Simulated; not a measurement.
The numbers below are computed, except where a source is named.
Isoelectronic series with 7 electrons, each ion in its NIST ground configuration. Code: a radial shooting solver on a logarithmic mesh with Libxc functionals. Model: Dirac Kohn-Sham, PBE, spin-unpolarised, spherical densities, point nucleus; open shells fill j = l - 1/2 first. Total energies (hartree) and orbital eigenvalues (hartree):

| ion | configuration | E (hartree) | 2p3/2 | 2p1/2 | 2s1/2 | 1s1/2 |
|---|---|---|---|---|---|---|
| N | [He] 2s2 2p3 | -54.45374 | -0.26014 | -0.26084 | -0.68272 | -14.13732 |
| P8+ | [He] 2s2 2p3 | -305.87262 | -12.53555 | -12.57912 | -14.10943 | -86.32180 |
| V16+ | [He] 2s2 2p3 | -768.99814 | -40.91019 | -41.22269 | -43.88913 | -223.6557 |
| Ga24+ | [He] 2s2 2p3 | -1448.86415 | -85.36055 | -86.53161 | -90.38111 | -427.5183 |
| Ag40+ | [He] 2s2 2p3 | -3493.12822 | -222.8849 | -230.0615 | -236.5187 | -1044.908 |
| Cs48+ | [He] 2s2 2p3 | -4883.2492 | -316.2711 | -330.5343 | -338.4795 | -1466.038 |
| Eu56+ | [He] 2s2 2p3 | -6543.3568 | -426.3542 | -452.3356 | -461.9486 | -1969.422 |
| Lu64+ | [He] 2s2 2p3 | -8499.7988 | -553.4001 | -597.8261 | -609.3494 | -2562.852 |
| Au72+ | [He] 2s2 2p3 | -10788.1913 | -697.7208 | -770.2151 | -783.9796 | -3256.846 |
| Fr80+ | [He] 2s2 2p3 | -13457.8052 | -859.6742 | -973.9617 | -990.4310 | -4065.923 |
| Am88+ | [He] 2s2 2p3 | -16579.2832 | -1039.662 | -1215.480 | -1235.328 | -5010.837 |
| Lr96+ | [He] 2s2 2p3 | -20259.3882 | -1238.125 | -1504.481 | -1528.744 | -6122.824 |

Timing: 12 timed runs behind this took 0.05 to 0.08 s of wall time each (median 0.07 s), on one thread (processor not recorded).
